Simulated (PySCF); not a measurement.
These compounds are isomers of formula C₇H₉O₂P.

A. `C=C[P@@](C)(=O)c1ccco1`
B. `C=CC1=C(C)[P@]1(=O)C(C)=O`
C. `[C@@H]1(C)C[P@@]1(=O)C1=COC=C1`

Spectrum 1. ¹H NMR (500 MHz, computed): δ 7.69 (m, 1H), 7.48 (m, 1H), 6.84 (m, 1H), 6.75 (m, 1H), 6.56 (m, 1H), 6.51 (m, 1H), 1.56 (m, 3H). ¹³C{¹H} NMR (computed): δ 156.5 (C), 151.6 (CH), 142.2 (CH), 140.8 (CH2), 127.5 (CH), 118.0 (CH), 21.5 (CH3).

Spectrum 2. ¹H NMR (500 MHz, computed): δ 8.08 (m, 1H), 7.61 (m, 1H), 6.19 (m, 1H), 1.67 (m, 3H), 1.51 (m, 1H), 1.38 (m, 1H), 1.29 (m, 1H). ¹³C{¹H} NMR (computed): δ 158.4 (CH), 149.5 (CH), 122.6 (C), 114.6 (CH), 23.5 (CH), 21.5 (CH2), 14.6 (CH3).

Spectrum 3. ¹H NMR (500 MHz, computed): δ 6.86 (m, 1H), 6.05 (m, 1H), 5.93 (m, 1H), 3.09 (m, 3H), 2.42 (m, 3H). ¹³C{¹H} NMR (computed): δ 219.7 (C), 161.2 (C), 156.3 (C), 137.1 (CH2), 128.5 (CH), 39.7 (CH3), 15.4 (CH3).

Non-relativistic, equivalent nuclei averaged, gas phase, one conformer. Coordinates at the GFN2-xTB level; shieldings: GIAO PBE0/pcSseg-1; PySCF 2.14.

Shifts are taken against calculated references (same method and geometry level): TMS for ¹H and ¹³C. Splittings of carbon signals by F and P are missing where no couplings were computed. Where no couplings were computed, multiplicities follow the n + 1 count of equivalent neighbours, and m marks all less simple cases (inequivalent or close neighbours, rings, F or P nearby). Shifts are as computed. Against solution values, carbons near 30 ppm lie about +3 ppm off and those near 130 ppm about +5 ppm. Of 1211 compounds with measured shifts, 218 miss one by over three times the rms of a fit or turn the order of signals round; such compounds aren't used in these exercises.

Problem. Which spectrum belongs to which compound?

Solution. 1–A, 2–C, 3–B.

- Spectrum 1 (A): 7 ¹³C signals; δC 142.2 is an alkene CH; δC 140.8 is a terminal =CH2 carbon.
- Spectrum 2 (C): 7 ¹³C signals; δC 23.5 is a three-membered-ring carbon; δC 21.5 is a three-membered-ring carbon.
- Spectrum 3 (B): 7 ¹³C signals; δC 161.2 is a fully substituted alkene carbon; δC 156.3 is a fully substituted alkene carbon.

Cost: 3 timed runs behind this (PBE0/pcSseg-1 NMR shielding; inputs of 19 atoms) took 48 s to 2.1 min of wall time each, on one thread of Arm Neoverse V1 (where recorded). Some hosts were shared, so the times are rough.
